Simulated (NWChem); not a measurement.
Molecule: C2H2BFO2; SMILES FB1OC=CO1

Results from NWChem. Medium grid unless said otherwise, to which SCAN and Minnesota functionals are sensitive. All runs use the structure optimised with PBE0/def2-SVP. Hybrids' shares of exact exchange are those that their runs print; pure functionals count as 0. The functionals differ in more than this share.

```
row              share of exact exchange  orbital gap (eV)
---------------  -----------------------  ----------------
PBE/def2-SVP                        0.00              5.39
RPBE/def2-SVP                       0.00              5.41
B3LYP/def2-SVP                      0.20              7.17
PBE0/def2-SVP                       0.25              7.65
M05-2X/def2-SVP                     0.56          withheld
```

### Question
Fit a straight line of the last column on the one before it, predict the withheld value, and compare with the run.

### Answer

1. Means of the 4 shown rows: x = 0.113, y = 6.405. Slope Σ(x − x̄)(y − ȳ)/Σ(x − x̄)² = 0.4643/0.05188 = 8.949; intercept 5.398.
2. The shown rows scatter about the line by 0.014 (root mean square); the largest residual is -0.02, at B3LYP/def2-SVP.
3. At x = 0.56 (M05-2X/def2-SVP; beyond the shown range) the line gives 10.41.
4. The run gives 10.08, -0.33 from the line.
